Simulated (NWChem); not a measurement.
|  | SMILES | formula | geometry optimised at |
|---|---|---|---|
| A | CNBF | CH5BFN | B3LYP/6-31G* (spherical d) |
| B | [NH2][Ga]([OH])[F] | GaNH3OF | PBE0/def2-SVP |
| C | [O]=[Cr](=[S])([Cl])[Cl] | CrSOCl2 | PBE0/def2-SVP |
| D | B(O[SiH3])(C)F | CH6BFOSi | PBE-D3(BJ)/def2-SVP |

Rank by dipole moment, lowest first, as NWChem gives it at M06-L/def2-SVP. Flexible species stand in one conformer each, which need not be the lowest.

C (0.66 D), B (1.46 D), D (2.08 D), A (2.54 D)
